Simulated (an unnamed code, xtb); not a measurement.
## Relative energy of two structures of AlH4InSi

Structure a: `[AlH2][SiH2][In]`, a singlet. Structure b: a triplet given by its coordinates. Both are isolated molecules in the gas phase, relaxed with B3LYP-D3(BJ)/def2-SVP; the shapes shown needn't be the lowest conformers.

a (Å):

```xyz
7

Al   -1.4156    1.5366   -1.6075
In    1.6820   -0.7529    0.7384
Si   -0.7684   -0.5624   -0.6093
H    -0.9332    1.9263   -3.0759
H    -0.7093   -1.6573   -1.6431
H    -1.7849   -1.0145    0.4073
H    -2.1499    2.6585   -0.7456
```

b (Å):

```csv
atom,x (Å),y (Å),z (Å)
Al,-0.4831,-0.3428,-1.9782
In,1.3475,0.4804,0.2501
Si,-1.6795,0.8712,-0.1703
H,-0.2179,0.5391,-3.2728
H,-0.7197,-1.9136,-1.9587
H,-2.4278,0.2290,0.9579
H,-2.0009,2.3347,-0.1724
```

Close contacts (Å): Al1–In2 3.00, Al1–Si3 2.48, In2–Si3 3.08, Al1–H4 1.59, Al1–H5 1.59, Si3–H6 1.50, Si3–H7 1.50.

Task: Which of the two would you expect CCSD(T)/def2-TZVP electronic energies to favour?

Result: Structure a; the calculation gives E(b) − E(a) = +21.7 kcal/mol.

The same difference at several levels:

```
                level               geometry  E(b) − E(a) (kcal/mol)  departure from the last row (kcal/mol)  job, with rough time for the two
B3LYP-D3(BJ)/def2-SVP  B3LYP-D3(BJ)/def2-SVP                     +21.5                                    −0.2                optimisation, 97 s
         HF/def2-TZVP  B3LYP-D3(BJ)/def2-SVP                     +12.5                                    −9.2           part of the CCSD(T) run
        MP2/def2-TZVP  B3LYP-D3(BJ)/def2-SVP                     +21.6                                    −0.2           part of the CCSD(T) run
    CCSD(T)/def2-TZVP  B3LYP-D3(BJ)/def2-SVP                     +21.7                                                        single point, 85 s
```

None of the levels shown reverses the order. The largest departure from CCSD(T)/def2-TZVP is that of HF/def2-TZVP, 9.2 kcal/mol. Levels run at GFN2-xTB geometries aren't shown. The triplet state of b needn't be its ground state.

With harmonic frequencies from B3LYP-D3(BJ)/def2-SVP (ideal gas, rigid rotor, one conformer each, 1000 K, 1 atm): the zero-point term adds −0.5 kcal/mol; ΔH is +21.7 and ΔG +19.1 kcal/mol.

Open shells are spin-unrestricted. The correlated steps freeze 14 core orbitals; the filled d shell of In is correlated, in a basis made for valence electrons. Atoms past krypton carry core potentials in the def2 sets and no spin–orbit term is included. ΔG holds the spin degeneracy. Codes used: unnamed code; the last row on 1 thread of Intel(R) Xeon(R) 6975P-C (Granite Rapids) on a shared host.
